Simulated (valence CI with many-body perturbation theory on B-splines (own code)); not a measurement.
## Rf63+: input, log and results

Computed by valence CI with perturbative core correlation (CI+MBPT): five valence electrons over a frozen Dirac-Fock core [Kr], radial functions for each j: 7 s, 7 p, 8 d, 6 f, 4 g, 1 h, with the one-electron correlation potential Σ1 (screened to all orders), the two-electron term Σ2, the three-electron term Σ3, Breit, model QED; selected single and double excitations, second order for the rest, scaled by the run's own slope (own B-spline code, finite nucleus).

Command, and the settings that its task file holds:

```sh
python run_cv.py task.json out
```

```
atom Rf  Z=104  mass_number=267  rms_radius_fm=5.9532
core [Kr]
valence 4d5
avg = 1
basis = M
beyond = 1
breit = 1
cap = 32000
capref = 2200
cscale = 1
de = 0.0
dress = 0
eps = 2e-08
extrap = 1
h = 0.27
hh = 1
l2 = 3
lcore = 6
maxit = 60
n2 = 5
natural = 1
nlev = 190
nno = [4, 4, 5, 4, 3, 1]
nroot = 40
nsp = [3, 3, 3, 2, 1, 0]
pt2 = 1
qed = 1
rpa = 1
s1 = 1
s2 = 1
s3 = 1
screen = 1
tol = 2e-05
whole = 1
```

It took 3.8 min on 1 thread of Intel(R) Xeon(R) Processor @ 2.30GHz (shared host).

Log. The first blocks belong to the next ion, which gives the ionisation energy. Fields: 2J, parity (1 odd), roots, reference size, generating configurations, candidates as configurations/state functions, variational space P, stored matrix elements, Davidson steps; e2 is the range of second-order energies in hartree. The first line gives the box (bohr), its intervals, the orbitals and the steps of their self-consistent field. Window is the range of levels sought, series limit the energy at which the first omitted orbital would enter, core excitation an estimate of the first excitation out of the core, left out the lowest levels not solved, and shifts from estimates the range by which levels moved from their first estimate, all in cm⁻¹.

```
rmax 2.3 intervals 55 orbitals 59 references ['4d5', '4d4 4f', '4d3 4f2', '4d4 5s', '4d2 4f3'] scf 4 t 0.9
2J=0 par=0 roots 2 ref 26 generators 4 cand 4063/7974 P 1361/2529 nnz 1.2e+06 it 5
2J=0 par=0 roots 2 ref 26 generators 8 cand 6620/16670 P 1907/3821 nnz 2.4e+06 it 4
   second order: generators 11 cand 9064/23219 e2 -0.00003 -0.00001
reference levels 1532, estimated 239, window 3637462 1/cm; series limit 21161840, core excitation 2273414
2J=5 par=0 roots 10 ref 183 generators 12 cand 12990/429591 P 462/6390 nnz 8.9e+06 it 5
2J=5 par=0 roots 10 ref 183 generators 16 cand 12728/425879 P 1981/27348 nnz 1.3e+08 it 6
   second order: generators 18 cand 13567/484941 e2 -0.00078 -0.00042
2J=7 par=0 roots 7 ref 192 generators 9 cand 12976/478214 P 358/6371 nnz 1e+07 it 4
2J=7 par=0 roots 7 ref 192 generators 11 cand 12778/474534 P 1532/25074 nnz 1.3e+08 it 6
   second order: generators 13 cand 13176/536277 e2 -0.00095 -0.00069
2J=3 par=0 roots 7 ref 141 generators 9 cand 11312/290572 P 516/6396 nnz 9.3e+06 it 5
2J=3 par=0 roots 7 ref 141 generators 11 cand 12644/321177 P 2255/26621 nnz 1.3e+08 it 7
   second order: generators 15 cand 13249/358704 e2 -0.00035 -0.00023
2J=11 par=0 roots 3 ref 150 generators 6 cand 11014/384003 P 493/6379 nnz 9.8e+06 it 4
2J=11 par=0 roots 3 ref 150 generators 10 cand 12366/420043 P 1971/25717 nnz 1.3e+08 it 6
   second order: generators 12 cand 10888/400705 e2 -0.00030 -0.00027
2J=9 par=0 roots 5 ref 181 generators 8 cand 11240/426453 P 400/6393 nnz 1e+07 it 5
2J=9 par=0 roots 5 ref 181 generators 10 cand 12638/468960 P 1637/25456 nnz 1.3e+08 it 8
   second order: generators 13 cand 13759/550579 e2 -0.00082 -0.00047
2J=1 par=0 roots 4 ref 77 generators 8 cand 11047/155502 P 929/6400 nnz 8.9e+06 it 4
2J=1 par=0 roots 4 ref 77 generators 12 cand 12092/170424 P 2864/20887 nnz 6.2e+07 it 5
   second order: generators 13 cand 11729/181782 e2 -0.00011 -0.00007
2J=13 par=0 roots 1 ref 112 generators 2 cand 7169/242228 P 549/6370 nnz 1.1e+07 it 4
2J=13 par=0 roots 1 ref 112 generators 5 cand 10908/336732 P 1623/19524 nnz 8.5e+07 it 5
   second order: generators 5 cand 9834/323578 e2 -0.00013 -0.00013
2J=5 par=1 roots 7 ref 61 generators 9 cand 10644/269087 P 389/6350 nnz 7.5e+06 it 8
2J=5 par=1 roots 7 ref 61 generators 12 cand 14372/460795 P 1753/30033 nnz 1.2e+08 it 8
   second order: generators 15 cand 19058/744040 e2 -0.00248 -0.00050
2J=7 par=1 roots 7 ref 63 generators 9 cand 12187/378637 P 368/6397 nnz 7.6e+06 it 8
...
2J=13 par=1 roots 2 ref 28 generators 9 cand 11946/317282 P 2155/30625 nnz 1.3e+08 it 6
   second order: generators 12 cand 17942/653572 e2 -0.00078 -0.00049
2J=1 par=1 roots 3 ref 27 generators 4 cand 7105/85133 P 708/6396 nnz 6.3e+06 it 5
2J=1 par=1 roots 3 ref 27 generators 10 cand 13868/184595 P 3240/31978 nnz 1.3e+08 it 9
   second order: generators 14 cand 18123/297876 e2 -0.00028 -0.00012
2J=15 par=1 roots 2 ref 15 generators 3 cand 6257/113656 P 533/6383 nnz 7.3e+06 it 4
2J=15 par=1 roots 2 ref 15 generators 6 cand 10512/233938 P 2250/30768 nnz 1.4e+08 it 5
   second order: generators 11 cand 11799/284857 e2 -0.00081 -0.00052
left out: unestimated 5254771, estimated 3894259, shifts from estimates -622 to 124
operators 2.5
```

The Davidson iterations converged.

No measured spectrum was set against this ion. As an estimate, large intervals hold to a few tenths of a per cent, small ones and those within an open d or f shell to about a per cent. Excitations out of the core, of the other parity, are not computed and may begin above about 225 eV (a cautious bound); beyond it only levels of the ground parity were kept, without lifetimes.

```yaml
Valence_energy: -837.8776 hartree
Ionisation_energy: "4289.2 eV (NIST: 4287 ± 19 eV (theoretical))"
Reference_configurations_for_the_orbitals: 4d5, 4d4 4f, 4d3 4f2, 4d4 5s, 4d2 4f3
Radial_orbitals: 59
Box_radius: 2.333 bohr
Largest_variational_space: 31978
Lowest_levels: (4d3/2^4 4d5/2) J=5/2 0.00, (4d3/2^3 4d5/2^2) J=5/2 [a] 99.24, (4d3/2^3 4d5/2^2) J=7/2 [a] 106.24, (4d3/2^3 4d5/2^2) J=3/2 [a] 107.47, (4d3/2^3 4d5/2^2) J=11/2 107.61, (4d3/2^3 4d5/2^2) J=9/2 110.95, (4d3/2^3 4d5/2^2) J=5/2 [b] 113.49, (4d3/2^3 4d5/2^2) J=7/2 [b] 115.89, (4d3/2^3 4d5/2^2) J=1/2 116.68, (4d3/2^3 4d5/2^2) J=3/2 [b] 128.08, (4d3/2^2 4d5/2^3) J=5/2 [a] 204.55, (4d3/2^2 4d5/2^3) J=7/2 [a] 210.48, (4d3/2^2 4d5/2^3) J=11/2 211.20, (4d3/2^2 4d5/2^3) J=9/2 [a] 212.19 eV
```

Levels are named by their leading jj configuration (3d3/2^4 stands for four electrons in 3d with j = 3/2), which in mixed levels can hold well under half, so a name can repeat and another be missing. Letters in brackets count levels of one name in rising energy.
